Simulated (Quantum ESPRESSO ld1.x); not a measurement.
Input (ld1.x (Quantum ESPRESSO 7.5)):

```
 &input
    atom='Kr',
    iswitch=1,
    rel=2,
    dft='PW91',
    config='1s0.5 2s0.5',
    rel_dist='energy',
    verbosity='high',
    lsmall=.true.,
    prefix='ld1',
    max_out_wfc=37,
    file_charge='ld1.rho',
 /
```

Command: `OMP_NUM_THREADS=1 ld1.x < ld1.in > ld1.out`

It prints (banner and zero overlaps left out):

```
     Program LD1 v.7.5 starts

     --------------------------- All-electron run ----------------------------

     dirac relativistic calculation

     atomic number is 36.00
     dft =PW91   lsd =0 sic =0 latt =0  beta=0.20 tr2=1.0E-14
     Exchange-correlation= PW91
                           (   1   4   2   2   0   0   0)
     mesh =2025 r(mesh) = 100.33164 a.u. xmin = -8.00 dx = 0.00800
     1 Ry =  13.60569312 eV, c = 137.03599908

     n l j   nl                  e(Ry)          e(Ha)          e(eV)
     Spin orbit split results
     1 0 0.5 1S 1( 0.50)   -1308.764914871    -654.382457436 -17806.6538019
     2 0 0.5 2S 1( 0.50)    -323.855471700    -161.927735850  -4406.2781642
     Averaged results
     1 0     1S 1( 0.50)   -1308.764914871    -654.382457436 -17806.6538019
     2 0     2S 1( 0.50)    -323.855471700    -161.927735850  -4406.2781642

     final scf error:  1.7E-16 reached in  12 iterations

     Etot =    -824.684831 Ry,    -412.342415 Ha,  -11220.408734 eV

     Ekin =     856.238369 Ry,     428.119184 Ha,   11649.716485 eV
     Encl =   -1681.441545 Ry,    -840.720773 Ha,  -22877.177670 eV
     Eh   =      11.048140 Ry,       5.524070 Ha,     150.317602 eV
     Exc  =     -10.529794 Ry,      -5.264897 Ha,    -143.265151 eV

     normalization and overlap integrals

     s(1S/1S) =  1.000000  <r> =   0.0407  <r2> =    0.0022  r(max) =   0.0267
     LC norm =  0.98239643 + SC norm =  0.01760357 =  1.00000000
     s(2S/2S) =  1.000000  <r> =   0.1633  <r2> =    0.0312  r(max) =   0.1421
     LC norm =  0.99564669 + SC norm =  0.00435331 =  1.00000000

     LC charge =  0.98902156 + SC charge =  0.01097844 =  1.00000000

     ------------------------ End of All-electron run ------------------------
```

Run on one thread of a shared host, so times are rough (Intel(R) Xeon(R) Processor @ 2.60GHz): 0.51 s of CPU time, 0.66 s wall, 12 iterations on 2025 mesh points.
